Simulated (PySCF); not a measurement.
# A failing input for AcP

```python
from pyscf import gto, scf

mol = gto.M(
    atom='Ac 0 0 0; P 0 0 2.76',
    basis='def2-tzv2p',
    charge=0,
    spin=2,
    verbose=4,
)
mf = scf.ROHF(mol)
mf.kernel()
mf.dip_moment()
print('orbital energies (hartree):', mf.mo_energy[..., max(0, mol.nelec[1]-3):mol.nelec[0]+3].round(4))
```

```bash
$ python input.py
```

The log, shortened:

```
Traceback (most recent call last):
  File "pyscf/gto/basis/__init__.py", line 695, in load
    bse_obj = bse.basis_set_exchange.api.get_basis(
              ^^^^^^^^^^^^^^^^^^^^^^^^^^^^^^^^^^^^^
  File "basis_set_exchange/api.py", line 213, in get_basis
    bs_data = _get_basis_metadata(name, data_dir)
              ^^^^^^^^^^^^^^^^^^^^^^^^^^^^^^^^^^^
  File "basis_set_exchange/api.py", line 84, in _get_basis_metadata
    raise KeyError("Basis set {} does not exist".format(name))
KeyError: 'Basis set def2-tzv2p does not exist'

During handling of the above exception, another exception occurred:

Traceback (most recent call last):
  File "input.py", line 3, in <module>
    mol = gto.M(
          ^^^^^^
  File "pyscf/gto/mole.py", line 119, in M
    mol.build(*args, **kwargs)
  File "pyscf/gto/mole.py", line 2563, in build
    self._basis = self.format_basis(_basis)
                  ^^^^^^^^^^^^^^^^^^^^^^^^^
  File "pyscf/gto/mole.py", line 458, in format_basis
    _basis = basis_converter(symb, atom_basis)
             ^^^^^^^^^^^^^^^^^^^^^^^^^^^^^^^^^
  File "pyscf/gto/mole.py", line 493, in converter
    _basis = load(raw_basis, _std_symbol_without_ghost(symb))
             ^^^^^^^^^^^^^^^^^^^^^^^^^^^^^^^^^^^^^^^^^^^^^^^^
  File "pyscf/gto/mole.py", line 486, in load
    _basis = basis.load(basis_name, symb)
             ^^^^^^^^^^^^^^^^^^^^^^^^^^^^
  File "pyscf/gto/basis/__init__.py", line 698, in load
    raise BasisNotFoundError(filename_or_basisname)
pyscf.lib.exceptions.BasisNotFoundError: def2-tzv2p
```

Which setting is at fault, why, and what does a mended input give?

The basis set (def2-tzv2p): PySCF finds no basis of that name for these elements; a set that covers every element, with its core potential where it needs one, cures it. With this edit
```diff
-     basis='def2-tzv2p',
+     basis='crenbl',
+     ecp={'Ac': 'crenbl', 'P': 'crenbl'},
```
the run finishes: E(SCF) = -35.490107 Eh, μz(SCF) = -9.39 D.

The bond length is a typed value, not an optimised one. No search for the lowest solution was made, and open d or f shells often end in a higher one.
